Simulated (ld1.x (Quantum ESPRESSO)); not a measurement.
# Cutoff test, Re (Z = 75), PAW

Re (Z = 75), PAW, made with ld1.x (Quantum ESPRESSO) 7.5 (revPBE, scalar-relativistic). Core [Kr] 4d10 4f14 5s2, reference 5p6 5d5 6s0 6p0 (charge +2). Waves: 6s (bound, empty): rcut 2.10, rcutus 2.50 bohr; 6s channel at 1.95 Ry: rcut 2.10, rcutus 2.50 bohr; 5p (bound): rcut 1.65, rcutus 1.85 bohr; 6p (bound, empty): rcut 1.65, rcutus 1.85 bohr; 5d (bound): rcut 1.45, rcutus 1.60 bohr; 5d channel at 1 Ry: rcut 1.45, rcutus 1.60 bohr. Local part: all-electron potential smoothed inside 2.45 bohr (lloc = -1). Core correction: Bessel-smoothed model core, default radius (core density twice the valence density). Augmentation charge: PSQ, inside the norm-conserving radii.

The pseudo-atom Hamiltonian at the reference potential is diagonalised in spherical Bessel functions j_l(qr) that vanish at 20 bohr, with q² up to the cutoff. All-electron valence levels (Ry): 6s -1.4632, 5p -4.6728, 6p -0.9774, 5d -1.5671.

Problem. How do the lowest levels (Ry) of each channel move with the cutoff, and are there ghosts?

Solution.

```
cutoff (Ry)     s #1     p #1     p #2     p #3     d #1     d #2     f #1  Σ f·Δε (mRy)
          8  -1.4633  -4.2329  -0.8556  -0.3656  -1.0965  -0.4164  -0.3193        4993.1
         12  -1.4635  -4.5554  -0.9038  -0.3817  -1.2816  -0.4521  -0.3199        2132.7
         21  -1.4636  -4.6679  -0.9414  -0.3947  -1.4981  -0.4856  -0.3200         375.2
         30  -1.4636  -4.6721  -0.9695  -0.4052  -1.5539  -0.4932  -0.3200          71.0
         40  -1.4636  -4.6726  -0.9772  -0.4082  -1.5666  -0.4949  -0.3200           4.9
         50  -1.4637  -4.6727  -0.9774  -0.4083  -1.5670  -0.4950  -0.3200           1.8
         70  -1.4637  -4.6728  -0.9777  -0.4084  -1.5672  -0.4950  -0.3200           0.5
         90  -1.4637  -4.6728  -0.9777  -0.4084  -1.5673  -0.4950  -0.3200           0.3
        400  -1.4637  -4.6728  -0.9777  -0.4084  -1.5673  -0.4950  -0.3200           0.0
```

Result: no extra level below or beside the all-electron valence levels (s, p, d, f tested); 10 mRy is reached at 40 Ry and 1 mRy at 70 Ry.

Cost: the calculation behind this took 2.9 s of wall time on one thread (processor not recorded).
